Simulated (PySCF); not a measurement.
**Computed structure and properties of NoF2**

System: NoF2 (singlet); start: template (C2v). Method: PySCF 2.14.0, RKS PBE0, No Stuttgart RSC 1997 with ECP60, F def2-SVP; non-relativistic Hamiltonian with scalar-relativistic core potentials where named; density fitting; no spin-orbit coupling.

Input of the relaxation:

```python
mol = gto.M(atom='''
No     0.00000     0.00000    -0.11492
F      2.00800    -0.00000     0.78368
F     -2.00800     0.00000     0.78368''',
    basis={'No': 'Stuttgart RSC 1997', 'F': 'def2-SVP'},
    ecp={'No': 'Stuttgart RSC 1997'},
    charge=0, spin=0)
mf = dft.RKS(mol, xc='PBE0')
mf.grids.atom_grid = (50, 194)  # f atoms: unpruned, at least (60, 302)
mf = mf.density_fit()  # fitting sets: No AutoAux, F def2-universal-JKFIT
mf.conv_tol = 1e-08; mf.max_cycle = 55
mf.kernel(dm0)  # dm0: converged density of the start geometry
# quasi-Newton relaxation in Cartesian coordinates to a largest gradient under 0.00045 Eh/bohr, steps kept in the point group
```

Run from Python with OMP_NUM_THREADS=2; the lines above give its settings. Where DIIS fails, smearing, a level shift and second-order steps follow.
It took 29 s on 2 threads of Arm Neoverse V2 (shared host), from the converged density of the start.

Course of the relaxation:

```
step  energy above end (eV)  largest force component within the symmetry (eV/Å)
   0                 0.3590                                               1.669
   1                 0.0977                                               0.517
   2                 0.0137                                               0.202
   3                 0.0017                                               0.220
   4                 0.0000                                               0.025
   5                 0.0000                                               0.000
```

Relaxed geometry (C2v):

```xyz
3

No    0.0000    0.0000   -0.2802
F     1.6998    0.0000    0.8663
F    -1.6998    0.0000    0.8663
```

| contact | Å |
| --- | --- |
| No1–F2 (F) | 2.050 |
| No1–F3 (F) | 2.050 |

On the finer grid (75, 302):

| Item | Value |
| --- | --- |
| HOMO | -6.48 eV |
| LUMO | -1.85 eV |
| Dipole about the centre of mass | 6.38 D |
| Set of Mulliken populations of No1 outside the core potential | s 4.24, p 12.08, d 10.69, f 13.97 |
| D3(BJ) dispersion energy (not in the energies) | -0.023 eV |

```csv
atom,Mulliken (e),Löwdin (e),spin (e)
No1,1.02,0.74,0.00
F2,-0.51,-0.37,0.00
F3,-0.51,-0.37,0.00
```

On the grid (50, 194), as all that follows. Harmonic modes: a minimum; lowest 124 cm⁻¹ (negative: unstable), highest 530 cm⁻¹, zero-point energy 0.073 eV.

Taking off one F (charge -1, singlet; the rest: singlet) in vacuum, both parts rigid, costs 10.12 eV; the small basis without counterpoise inflates it. Most of it is the attraction of opposite charges; other ways to part are cheaper, and one spin state was tried for the rest.

Rigid scan of F along the line from its metal:

(distance to F2 (Å), energy (eV)): (1.75, 1.294), (1.85, 0.485), (1.95, 0.103), (2.05, 0.000), (2.15, 0.077), (2.25, 0.266), (2.45, 0.819), (2.75, 1.759), (3.15, 2.884), (3.65, 3.911)

One start shape was tried, so this needn't be the lowest isomer.

No other spin state of this charge was computed.
